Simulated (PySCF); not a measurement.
B(H)3(PH3) cation (BH6P), SMILES B.P (of its parts, which are bonded in the computed structure), charge +1, multiplicity 2.

Geometry optimised at r2SCAN-D4/def2-TZVP. The spin state was assumed, not searched. The isomer is the one that the SMILES or the coordinates give; other isomers of the formula were not compared.

The numbers are results of r2SCAN-D4/def2-TZVP (PySCF), not measurements.

Frequencies are harmonic and unscaled.

Computed harmonic wavenumbers and intensities:
```csv
mode,ν (cm⁻¹),IR (km/mol),moving atoms (share of kinetic energy)
1,119,16.1,H 98 %
2,439,8.9,H 95 %
3,445,6.3,"H 87 %, B 12 %"
4,598,4.6,"H 80 %, B 15 %"
5,662,0.4,"B 49 %, H 26 %, P 25 %"
6,696,0.8,H 93 %
7,752,5.7,"H 67 %, B 23 %, P 10 %"
8,981,32.8,H 89 %
9,1024,20.7,"H 84 %, B 12 %"
10,1078,1.2,H 98 %
11,1097,1.1,H 98 %
12,1384,112.4,H 96 %
13,2097,31.3,H 98 %
14,2287,9.6,H 92 %
15,2485,4.3,H 99 %
16,2505,13.9,H 96 %
17,2522,9.2,H 96 %
18,2765,0.1,"H 91 %, B 9 %"
```
